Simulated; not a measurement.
Pu+, configuration [Rn] 5f6 7s1. Calculated with a radial shooting solver on a logarithmic mesh with Libxc functionals: scalar-relativistic Kohn-Sham, BLYP, spin-unpolarised, spherical densities, point nucleus.

Local quantities along the radius. ELF = 1/(1 + alpha^2) is the electron localisation function; alpha = (tau - tau_W)/tau_unif compares the Pauli kinetic energy density with that of the uniform gas; s = |grad rho|/(2 (3 pi^2)^(1/3) rho^(4/3)) is the reduced gradient; r v_xc is r times the local exchange-correlation potential (hartree bohr). tau is taken from the large components.

r (bohr)    ELF    alpha       s   r v_xc
0.001216  0.999  0.02256  0.8676  -0.1890
0.001688  0.999  0.02787  0.7639  -0.2239
0.002343  0.999  0.03664  0.6976  -0.2673
0.003253  0.997  0.05230  0.6639  -0.3185
0.004515  0.993  0.08309  0.6607  -0.3748
0.006268  0.978   0.1511  0.6866  -0.4308
0.008701  0.908   0.3190  0.7321  -0.4785
0.01208   0.651   0.7328  0.7453  -0.5121
0.01677   0.359    1.338  0.5927  -0.5405
0.02328   0.414    1.189  0.3335  -0.6226
0.03231   0.684   0.6802  0.2967  -0.7819
0.04486   0.720   0.6243  0.4200  -0.8867
0.06227   0.425    1.162  0.4505  -0.9010
0.08644   0.439    1.130  0.2161   -1.011
0.12      0.703   0.6496  0.3011   -1.224
0.1666    0.431    1.149  0.4514   -1.181
0.2312    0.448    1.109  0.1576   -1.286
0.321     0.714   0.6326  0.3370   -1.500
0.4456    0.376    1.287  0.5477   -1.287
0.6186    0.513   0.9742  0.2926   -1.305
0.8588    0.573   0.8640  0.4824   -1.318
1.192     0.395    1.237  0.5199   -1.189
1.655     0.545   0.9144  0.6255   -1.133
2.297     0.358    1.340   1.062  -0.9275
3.189     0.106    2.911   1.476  -0.7191
4.427     0.145    2.426   2.007  -0.5641
6.146     0.176    2.166   4.572  -0.4080
8.531     0.022    6.736   15.62  -0.2428

On this mesh the ELF has minima near r = 0.020, 0.073, 0.20, 0.52, 1.2, 3.7 bohr, which separate the shells, and maxima near 0.038 (0.74), 0.12 (0.70), 0.32 (0.71), 0.73 (0.64), 1.7 (0.54), 5.2 (0.19).

Cost: the calculation behind this took 0.28 s (wall time) on one thread (processor not recorded).
